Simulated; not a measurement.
cyclo-(Me2SnCH2)2 (C6H16Sn2). Charge 0, multiplicity 1. Geometry PBE-D4/def2-SVP.

| atom | x (Å) | y (Å) | z (Å) |
| --- | --- | --- | --- |
| Sn1 | 1.2461 | -0.9621 | 0.0044 |
| C2 | 2.3428 | -1.5365 | 1.7978 |
| C3 | 2.0925 | -1.8860 | -1.7786 |
| C4 | -0.9381 | -1.2148 | 0.1852 |
| Sn5 | -1.2465 | 0.9613 | -0.0054 |
| C6 | -2.0867 | 1.8879 | 1.7790 |
| C7 | -2.3482 | 1.5353 | -1.7958 |
| C8 | 0.9374 | 1.2136 | -0.1881 |
| H9 | 2.2983 | -2.6346 | 1.9374 |
| H10 | 1.8947 | -1.0444 | 2.6830 |
| H11 | 3.4032 | -1.2271 | 1.7141 |
| H12 | 3.1285 | -1.5279 | -1.9388 |
| H13 | 1.4809 | -1.6203 | -2.6629 |
| H14 | 2.1056 | -2.9883 | -1.6699 |
| H15 | -1.3940 | -1.8091 | -0.6323 |
| H16 | -1.2656 | -1.6349 | 1.1576 |
| H17 | -1.5169 | 1.5636 | 2.6717 |
| H18 | -2.0300 | 2.9914 | 1.6991 |
| H19 | -3.1465 | 1.5902 | 1.9027 |
| H20 | -3.4008 | 1.1980 | -1.7215 |
| H21 | -2.3310 | 2.6360 | -1.9196 |
| H22 | -1.8840 | 1.0673 | -2.6859 |
| H23 | 1.2642 | 1.6323 | -1.1614 |
| H24 | 1.3939 | 1.8092 | 0.6282 |

In the def2 sets Sn takes a core potential; there is no spin–orbit coupling.

Q: Estimate the orbital energies around the gap (eV) with PBE-D4/def2-SVP, BLYP-D4/def2-TZVP, r2SCAN-D4/def2-TZVP, B97M-V/def2-TZVP, PBE0-D4/def2-SVP.

A: 
| orbital | PBE-D4/def2-SVP | BLYP-D4/def2-TZVP | r2SCAN-D4/def2-TZVP | B97M-V/def2-TZVP | PBE0-D4/def2-SVP |
| --- | --- | --- | --- | --- | --- |
| HOMO−9 | -9.30 | -9.34 | -9.81 | -9.89 | -10.87 |
| HOMO−8 | -9.29 | -9.33 | -9.79 | -9.88 | -10.86 |
| HOMO−7 | -9.08 | -9.13 | -9.59 | -9.68 | -10.63 |
| HOMO−6 | -8.96 | -9.02 | -9.48 | -9.56 | -10.50 |
| HOMO−5 | -7.73 | -7.62 | -8.06 | -8.10 | -9.07 |
| HOMO−4 | -6.53 | -6.45 | -6.84 | -6.90 | -7.75 |
| HOMO−3 | -6.43 | -6.38 | -6.75 | -6.82 | -7.65 |
| HOMO−2 | -6.15 | -6.16 | -6.52 | -6.62 | -7.40 |
| HOMO−1 | -5.81 | -5.72 | -6.09 | -6.10 | -6.91 |
| HOMO | -5.40 | -5.34 | -5.68 | -5.74 | -6.48 |
| LUMO | -0.24 | -0.66 | -0.24 | -0.60 | 0.62 |
| LUMO+1 | -0.05 | -0.29 | -0.06 | -0.26 | 0.69 |
| LUMO+2 | 0.39 | 0.04 | 0.39 | 0.03 | 1.16 |
| LUMO+3 | 0.59 | 0.06 | 0.58 | 0.10 | 1.50 |
| LUMO+4 | 1.19 | 0.63 | 1.00 | 0.77 | 2.01 |
| LUMO+5 | 1.21 | 0.73 | 1.15 | 0.99 | 2.21 |

Wall time of the runs with 24 atoms in the input: PBE0-D4/def2-SVP single point, 6 s; PBE-D4/def2-SVP single point, 6.5 s; BLYP-D4/def2-TZVP single point, 7.5 s; B97M-V/def2-TZVP single point, 10 s; r2SCAN-D4/def2-TZVP single point, 36 s. They ran on one NVIDIA H100 GPU, with 2 threads of AMD EPYC 7R13. Launch command: `dft run in.yaml --threads 2 --pin off --events-out ev --progress --plain --max-ram 32768MiB --backend cuda --devices 0, --max-vram 18GiB`. The times give a sense of scale, and aren't a controlled comparison. The hosts and some GPUs were shared, so the times are rough. The program was a development build.
